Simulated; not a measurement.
A set of 12 reactions (substitution), with CCSD(T)/CBS values in kJ/mol:

```tsv
reaction	ΔE
`C/N=C\F` + CH₃NH₂ → `C/N=C/NC` + H–F	-51.7
`[CH3][GeH]` + `C=NC(=N)O` → `C=N/C(O)=N\C` + `[GeH2]`	65.9
`CNC(N)=S` + `[AlH2][SH]` → `C[S][AlH2]` + `NC(N)=S`	-3.5
`OC[O][SnH3]` + `O[SiH3]` → `OCO[SiH3]` + `[OH][SnH3]`	3.8
`C=C(C)CS` + `[OH][Y]([OH])[OH]` → `C[O][Y]([OH])[OH]` + `C=CCS`	74.9
`N=C(O)CO` + `[OH][SnH3]` → `OC[O][SnH3]` + `N=CO`	35.2
`CC1(F)C=C1[SiH3]` + `[SH][Ge][SH]` → `C[S][Ge][SH]` + `FC1C=C1[SiH3]`	28.0
`C[O][Ge][S]C` + `C[CH2][Al]([OH])[SH]` → `C[CH2][Al]([SH])[O]C` + `C[O][Ge][SH]`	50.7
`BBCOC` + `CC(=O)O` → `COCOC(C)=O` + `BB`	47.9
`C[O][In]([CH3])[Cl]` + `C[NH][InH2]` → `C[N](C)[InH2]` + `C[O][InH][Cl]`	61.5
`FB(S)[CH2][GeH3]` + `N[SiH3]` → `[SiH3]N[CH2][GeH3]` + `FBS`	111.8
`C=C(N)S` + `[SiH3]S` → `C=C(N)S[SiH3]` + H₂S	-7.9
```

Calculated with an electronic-structure code (gas phase, PBE0-D4/def2-TZVP geometries, no zero-point term in ΔE). CCSD(T)/CBS is the MP2 limit (def2-TZVPP, def2-QZVPP) plus CCSD(T) − MP2 in def2-TZVPP, frozen cores. This one scheme is used for every species. Double bonds are as drawn, so ΔE can hold a change between cis and trans. Functionals use def2-TZVPP. B3LYP here is the variant with VWN-RPA as its local correlation; programs differ in this. def2 core potentials past Kr. For Ge, In, Sn, Y outer-core shells are correlated without core-valence functions, which leaves a few kJ/mol of doubt a bond. Scalar relativity is left out up to krypton. One conformer a species, not always the lowest.

(1) Give the mean, mean absolute and largest difference (level minus CCSD(T)/CBS, kJ/mol) for: PBE-D4, B3LYP-D4, ωB97M-V, B2PLYP, PBE, PBE0, B3LYP, SCS-MP2/def2-TZVPP, CCSD/def2-TZVPP, CCSD(T)/def2-TZVPP, HF/def2-QZVPP, MP2/def2-QZVPP, HF/CBS(def2), CCSD/CBS(def2). (Best estimate.)

The largest T1 diagnostic in the set is 0.017, for `C[N](C)[InH2]` (customary mark 0.02).

CCSD(T)/CBS is a level of theory with its own doubt, and the functionals carry their triple-zeta basis error, so these figures describe this set and don't rank the functionals.

## Answers

(1) The program gave:
```csv
level,mean,mean absolute,largest
PBE-D4,-2.2,4.0,-6.7
B3LYP-D4,-3.4,4.6,-9.6
ωB97M-V,-0.3,2.7,8.9
B2PLYP,-1.1,3.5,-9.0
PBE,-1.2,5.4,-10.2
PBE0,-0.3,3.6,8.7
B3LYP,-1.8,6.3,-15.9
SCS-MP2/def2-TZVPP,-0.9,1.9,-3.4
CCSD/def2-TZVPP,-0.5,3.3,7.3
CCSD(T)/def2-TZVPP,-0.8,2.6,4.9
HF/def2-QZVPP,-3.2,9.4,20.4
MP2/def2-QZVPP,1.3,3.5,-10.3
HF/CBS(def2),-3.2,9.4,20.3
CCSD/CBS(def2),0.3,1.1,2.4
```

Wall times of runs on species here (2 to 15 atoms): PBE-D4/def2-TZVPP single point (46 runs), 0.2 to 7 s each on 2 to 4 threads, plus one NVIDIA H100 GPU for 3 of the runs; B97M-V/def2-TZVPP single point (33 runs), 0.45 to 14 s each on 2 to 4 threads, plus one NVIDIA H100 GPU for one of the runs; MP2/def2-QZVPP single point (34 runs), 3.2 to 53 s each on 2 to 4 threads, plus one NVIDIA H100 GPU for 3 of the runs; PBE0-D4/def2-TZVP vibrational analysis (33 runs), 1.2 s to 3.6 min each on 2 to 4 threads, plus one NVIDIA H100 GPU for one of the runs. They ran on various AMD EPYC, Arm Neoverse and Intel Xeon processors (where recorded). Some hosts and some GPUs were shared with other jobs. The program was a development build.
